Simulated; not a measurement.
Initial-state core-level shifts of neutral tennessine when its valence configuration changes from [Rn] 5f14 6d10 7s2 7p5. All-electron calculation, scalar-relativistic Kohn-Sham, SCAN, spin-polarised, spherical densities, finite nucleus; open shells are filled with parallel spins first (spin-orbit coupling, left out, can overturn this in heavy ions); meta-GGA in the generalised Kohn-Sham scheme; Fermi nuclear charge, rms radius 6.13 fm (estimated from 0.836 A^(1/3) + 0.57 fm). Program: a radial shooting solver on a logarithmic mesh with Libxc functionals. Shifts are changes of the shell-averaged eigenvalues in eV (positive: less bound); the change of the density at the nucleus, which sets a Mossbauer isomer shift, is in e/bohr^3, on a base of 6.515e+07.

| valence | 2s | 2p | 4p | 5p | density at nucleus |
|---|---|---|---|---|---|
| 5f13 6d10 7s2 7p6 | -16.076 | -16.138 | -16.342 | -14.189 | +2217 |
| 5f13.5 6d10 7s2 7p5.5 | -8.035 | -8.066 | -8.174 | -7.114 | +1133 |
| 5f14 6d10 7s1 7p6 | -2.265 | -2.257 | -2.285 | -2.280 | -4772 |
| 5f13.5 6d9.5 7s2 7p6 | -10.594 | -10.627 | -10.651 | -9.493 | +1463 |
| 5f14 6d9 7s2 7p6 | -5.167 | -5.170 | -5.012 | -4.844 | +745 |

Run times: 6 timed runs behind this needed 0.42 to 0.57 s of wall time each (median 0.46 s), on one thread (processor not recorded).
